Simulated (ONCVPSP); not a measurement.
## Configuration tests for cobalt (Co) (ONCV)

```json
{
  "Element": "Co",
  "Generator": "ONCVPSP 4.0.1",
  "Type": "optimised norm-conserving Vanderbilt (ONCV)",
  "Functional": "LDA (Perdew-Wang 92)",
  "Relativity": "fully relativistic",
  "Frozen core": "[Ne]",
  "Valence charge": "17",
  "Reference configuration": "3s2 3p6 3d7 4s1 4p1",
  "Partial waves": "3s+4s: rc 1.25 bohr, ncon 4, nbas 8, qcut 8.8 1/bohr, 3 projectors, debl 2.9 Ha; 3p+4p: rc 1.20 bohr, ncon 3, nbas 7, qcut 12.8 1/bohr, 3 projectors, debl 1.4 Ha; 3d: rc 1.05 bohr, ncon 5, nbas 10, qcut 13.1 1/bohr, local",
  "Local potential": "the d channel",
  "Core correction": "Teter function, fcfact 3.25, rcfact 1.55"
}
```

Open shells are filled in proportion to 2j + 1.

Energies are relative to the spin-unpolarised reference configuration 3s2 3p6 3d7 4s1 4p1; without spin polarisation the order of configurations can differ from experiment. Not all tests gave a result: 1 of 4 tests not solved or not reliable. The d channel is local and has no spin–orbit splitting in the pseudo-atom.

```csv
valence configuration,charge,ΔE all-electron (eV),error AE − PS (meV)
3s2 3p6 3d7 4s2 4p0,0,-4.427,0.0
3s2 3p6 3d7 4s1 4p0,+1,4.862,+0.3
3s2 3p6 3d7 4s0 4p0,+2,21.941,+2.0
```

Levels in the configuration 3s2 3p6 3d7 4s1 4p0:

```json
{"level": "3s j=1/2", "all-electron (eV)": "-110.748", "pseudo (eV)": "-110.743"}
{"level": "3p j=3/2", "all-electron (eV)": "-73.797", "pseudo (eV)": "-73.793"}
{"level": "3p j=1/2", "all-electron (eV)": "-75.659", "pseudo (eV)": "-75.656"}
{"level": "3d j=5/2", "all-electron (eV)": "-17.209", "pseudo (eV)": "-17.287"}
{"level": "3d j=3/2", "all-electron (eV)": "-17.405", "pseudo (eV)": "-17.287"}
{"level": "4s j=1/2", "all-electron (eV)": "-13.072", "pseudo (eV)": "-13.071"}
```

The ONCVPSP run behind this took 10 s on one thread (processor not recorded).
